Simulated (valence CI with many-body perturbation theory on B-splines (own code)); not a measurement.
# Og102+: key properties

Method: relativistic CI+MBPT: six valence electrons over a frozen Dirac-Fock core [Ne], a basis of 9 s, 9 p, 8 d, 6 f, 3 g, 1 h functions for each j, with the one-electron correlation potential Σ1, the two-electron term Σ2, the three-electron term Σ3, Breit, model QED; selected CI, second order for the rest, scaled by the run's own slope (own B-spline code, finite nucleus).

The last digits are not significant, and no measured levels were compared; by estimate large intervals hold to a few tenths of a per cent, small ones and those within an open d or f shell to about a per cent. Among the levels kept, up to 1800 cm⁻¹ of a level comes from second order outside the variational space, and about a tenth of that is noise between levels of different J, which matters for small intervals. The start configuration was taken from a lighter ion of the sequence.

Levels are named by their leading jj configuration (3d3/2^4 stands for four electrons in 3d with j = 3/2), which in mixed levels can hold well under half, so a name can repeat and another be missing.

Rates and lifetimes use the calculated energies. Strong lines usually hold to 10 to 20 %, long lifetimes can be off by a factor of two.

(1) What is the ground level?

(2) What is the ionisation energy?

(3) Where does the other parity begin?

(4) What are the static dipole polarisabilities of the lowest levels?

(5) Name the longest-lived excited levels whose lifetime is computed, and their main decay.

(6) Among levels below 368.22 Ry, which E1 lines absorb most strongly from the ground level?

(7) How well does LS coupling describe the low levels?

Results:

(1) (3s^2 3p1/2^2 3p3/2^2) J=2, composition 67 % 3s2.3p4 3P + 33 % 3s2.3p4 1D, g = 1.297.

(2) 17975 eV.

(3) At (3s^2 3p1/2^2 3p3/2 3d3/2) J=2, 32.05 Ry.

(4) (3s^2 3p1/2^2 3p3/2^2) J=2 0.000269; (3s^2 3p1/2^2 3p3/2^2) J=0 0.000268 bohr³, of which the core gives 4.87e-06.

(5) (3s^2 3p1/2^2 3p3/2^2) J=0 at 2.72 Ry lives 27.4 ms, mostly by E2 to (3s^2 3p1/2^2 3p3/2^2) J=2; (3s^2 3p1/2^2 3p3/2 3d3/2) J=0 at 33.42 Ry lives 22.6 ms, mostly by M1 to (3s^2 3p1/2^2 3p3/2 3d3/2) J=1; (3s^2 3p1/2^2 3p3/2 3d5/2) J=4 at 82.53 Ry lives 593 ps, mostly by M1 to (3s^2 3p1/2^2 3p3/2 3d3/2) J=3.

(6) to (3s^2 3p1/2 3p3/2^2 3d3/2) J=2 at 0.2725 nm, f = 0.527; to (3s^2 3p1/2 3p3/2^2 3d3/2) J=3 at 0.2735 nm, f = 0.483; to (3s^2 3p1/2 3p3/2^2 3d3/2) J=1 at 0.2716 nm, f = 0.294.

(7) Among the lowest 20 levels the leading LS term, summed over configurations, holds 45 % on average. For single configurations the figures are 45 % in LS and 100 % in jj coupling. Terms mix most in the J = 2 level at 118.31 Ry, where the leading one holds 23 %.

Timing: the calculation behind this took 8.4 min (wall time) on one thread of Intel Xeon at 2.3 GHz. The host was shared, so the time is rough.
